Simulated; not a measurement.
Mg II, 11 electrons, occupied as [Ne] 3s1.

All-electron calculation, scalar-relativistic Kohn-Sham, PBEsol, spin-polarised, spherical densities, finite nucleus; open shells are filled with parallel spins first; Fermi nuclear charge, rms radius 3.057 fm. Program: a radial shooting solver on a logarithmic mesh with Libxc functionals.

Energy parts (hartree):
total: -199.56326
kinetic: 199.75913
electron-nucleus: -475.73051
Hartree: 92.11761
exchange-correlation: -15.70949

Orbitals (lengths in bohr, moments of r in powers of bohr; r(max) is where P^2 peaks):
| orbital | occ. | eigenvalue (hartree) | <r> | r(max) |
|---|---|---|---|---|
| 1s up | 1 | -46.51586 | 0.1308 | 0.08519 |
| 1s down | 1 | -46.51298 | 0.1308 | 0.08520 |
| 2s up | 1 | -3.25650 | 0.6981 | 0.5474 |
| 2s down | 1 | -3.25141 | 0.6972 | 0.5475 |
| 2p up | 3 | -2.04213 | 0.6891 | 0.4785 |
| 2p down | 3 | -2.03638 | 0.6868 | 0.4784 |
| 3s up | 1 | -0.43682 | 2.767 | 2.365 |

The highest occupied level is 3s up at -11.887 eV. Spin moment in Bohr magnetons: 1. The electron density at the nucleus is 1157 e/bohr^3 (large components only). The spin density at the nucleus is 2.325 e/bohr^3 (1s 0.042, 2s -0.040, 3s 2.323). For comparison, the ionisation energy in NIST's Atomic Spectra Database is 15.035 eV (measured). In exact Kohn-Sham theory the highest level is minus the ionisation energy, but local and semilocal functionals leave it too shallow, through self-interaction and a potential that decays too fast; potentials with the right tail come closer.

Time and hardware: the calculation behind this took 0.07 s (wall time) on one thread (processor not recorded).
